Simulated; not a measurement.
Reactions of C$_{2}$H$_{6}$ClFGe, SMILES `C[CH](Cl)[GeH2][F]`.

Calculated with an electronic-structure code (gas phase, PBE0-D4/def2-TZVP geometries, no zero-point term in ΔE). CCSD(T)/CBS adds triple-zeta CCSD(T) − MP2 to the extrapolated MP2 energy (def2 sets, frozen cores). This one scheme is used for every species, atoms too. Open shells (•) are unrestricted, without spin–orbit coupling. Spin–orbit coupling would lower the free atoms: a little for C, Cl, F; clearly for Ge. Elements past krypton have def2 core potentials. For Ga, Ge, Te outer-core shells are correlated without core-valence functions, so the limit isn't a true one: a few kJ/mol of doubt a bond, and 10 to 20 or more in all where bonds break to atoms. Scalar relativity is left out up to krypton. One conformer a species, not always the lowest.

Order these by ΔE at CCSD(T)/CBS, lowest first. (An estimate is asked.)
A. `C[CH](Cl)[GeH2][F]` + `[CH3][Zn][TeH]` → `[CH3][Zn][Te][GeH2][F]` + `CCCl`
B. `C[CH](Cl)[GeH2][F]` + `O[SiH3]` → `[F][GeH2][O][SiH3]` + `CCCl`
C. `C[CH](Cl)[GeH2][F]` + `C=C=C=N` → `CC=C=C=N` + `[F][GeH2][CH2]Cl`
D. `C[CH](Cl)[GeH2][F]` → `CC(F)Cl` + `[GeH2]`
E. `C[CH](Cl)[GeH2][F]` + H₂ → `C[CH](Cl)[GeH3]` + H–F
F. `C[CH](Cl)[GeH2][F]` + `[CH3][GaH2]` → `[CH3][GaH][GeH2][F]` + `CCCl`
G. `C[CH](Cl)[GeH2][F]` + HCl → `CC(Cl)Cl` + `[F][GeH3]`
H. `C[CH](Cl)[GeH2][F]` → 2 C• + Cl• + F• + Ge• + 6 H•

A (-100.0 kJ/mol), B (-66.7 kJ/mol), F (-48.4 kJ/mol), C (+0.4 kJ/mol), E (+40.3 kJ/mol), G (+56.5 kJ/mol), D (+282.2 kJ/mol), H (+3823.0 kJ/mol).

Largest T1 diagnostic: 0.016, for `C=C=C=N`.

Wall times of runs on species here (2 to 11 atoms): PBE0-D4/def2-TZVP relaxation (19 runs), 0.15 to 87 s each on 2 to 4 threads, plus one NVIDIA H100 GPU for 2 of the runs; PBE0-D4/def2-TZVP vibrational analysis (15 runs), 0.15 s to 2.9 min each on 2 to 4 threads, plus one NVIDIA H100 GPU for one of the runs. They ran on various AMD EPYC and Arm Neoverse processors (where recorded). Some hosts and some GPUs were shared, and the program was a development build.
